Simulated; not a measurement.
Neutral holmium, 67 electrons, occupied as [Xe] 4f11 6s2. All-electron calculation, scalar-relativistic Kohn-Sham, LDA (Slater exchange, VWN5 correlation), spin-unpolarised, spherical densities, finite nucleus; Fermi nuclear charge, rms radius 5.2022 fm. Program: a radial shooting solver on a logarithmic mesh with Libxc functionals.

Radial electron density D(r) = 4 pi r^2 rho(r):

```
   r/bohr * D(r) (the largest magnitude, 120, reaches the edge; | marks zero)
 0.002216 |       *
 0.003027 |           *
 0.004102 |                 *
 0.005604 |                        *
 0.007656 |                                *
  0.01046 |                                      *
  0.01429 |                                        *
  0.01937 |                                      *
  0.02646 |                                    *
  0.03614 |                                       *
  0.04938 |                                                 *
  0.06746 |                                                      *
  0.09143 |                                              *
   0.1249 |                                         *
   0.1706 |                                                *
   0.2331 |                                       *
   0.3159 |                      *
   0.4316 |                        *
   0.5897 |                      *
   0.8056 |           *
    1.101 |      *
    1.492 |   *
    2.038 | *
    2.784 |*
    3.803 *
    5.195 *
    7.041 *
    9.619 *
    13.14 *
```

D(r) has 4 maxima, at r = 0.0143, 0.0638, 0.178, 0.487 bohr, and minima at 0.0273, 0.116, 0.345 bohr, inside which lie 1.93, 11.09, 29.50 electrons.

Timing: the run behind this took 0.2 s on one thread (processor not recorded).
